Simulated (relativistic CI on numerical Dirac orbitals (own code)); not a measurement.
## What each ingredient does to the levels of Cn⁵³⁺

Base calculation: Dirac-Coulomb-Breit CI, separate exchange-only KLI orbitals for each configuration, model QED (radiative potential, 1s self-energy scaled to tabulated hydrogen-like ionisation energies up to Z = 110 and extrapolated), unscaled Slater integrals.

CI space (outside the closed core [Ar] 3d10): 4s²4p⁶4d¹⁰4f¹³, 4s²4p⁶4d⁹4f¹⁴, 4s²4p⁶4d¹⁰4f¹²5s, 4s²4p⁶4d¹⁰4f¹¹5s², 4s²4p⁶4d¹⁰4f¹²5p, 4s²4p⁵4d¹⁰4f¹⁴, 4s²4p⁶4d¹⁰4f¹¹5s5p, 4s²4p⁶4d⁹4f¹³5s, 4s²4p⁶4d¹⁰4f¹²5d, 4s²4p⁶4d⁹4f¹²5s², 4s²4p⁶4d¹⁰4f¹¹5s5d, 4s²4p⁶4d⁸4f¹⁴5s, 4s4p⁶4d¹⁰4f¹⁴, 4s²4p⁶4d¹⁰4f¹²5f, 4s²4p⁶4d⁹4f¹³5p, 4s²4p⁶4d⁸4f¹⁴5p. Levels of other configurations are missing.

The lowest level and the first level of each name with at least 55 % of one term (blank where a level has no safe partner in the second run):

```csv
Level,Base (eV),Shift (eV)
4s²4p⁶4d¹⁰4f¹³ ²F°7/2,0.000,0.000
4s²4p⁶4d¹⁰4f¹³ ²F°5/2,38.084,+0.953
4s²4p⁶4d¹⁰4f¹²5s ⁴H13/2,424.893,-2.125
4s²4p⁶4d¹⁰4f¹²5s ²H11/2,427.188,-2.217
4s²4p⁶4d¹⁰4f¹²5s ⁴F9/2,427.409,-2.532
4s²4p⁶4d¹⁰4f¹²5s ⁴H11/2,462.936,-1.274
4s²4p⁶4d¹⁰4f¹²5s ⁴H9/2,462.977,-1.370
4s²4p⁶4d¹⁰4f¹²5s ⁴F7/2,465.255,-1.570
4s²4p⁶4d¹⁰4f¹²5s ⁴F5/2,466.794,-1.721
4s²4p⁶4d¹⁰4f¹²5s ²I13/2,475.272,-0.880
4s²4p⁶4d¹⁰4f¹²5s ²I11/2,475.477,-0.984
4s²4p⁶4d¹⁰4f¹²5s ⁴P3/2,478.514,-2.143
4s²4p⁶4d¹⁰4f¹²5s ²P1/2,480.087,-2.184
4s²4p⁶4d¹⁰4f¹²5s ⁴H7/2,501.827,-0.425
```

At this charge energies of transitions that change n are usually good to better than 1 %, and those within a shell (Δn = 0) to a few per cent.

Problem. One thing was changed in a second run, which moved the levels as shown. Which?
A. QED terms removed
B. configuration mixing switched off
C. Breit term removed

Solution. C. Breit term removed. The Breit term mainly narrows fine-structure intervals, so removing it widens them.

LS names give the leading component of a level, which can be under half, so a name can repeat, a term be missing and a line seem to break the LS rules.

Timing: of two timed runs behind this, the shorter took 1.1 s of wall time and the longer 1.4 s, on one thread (processor not recorded).
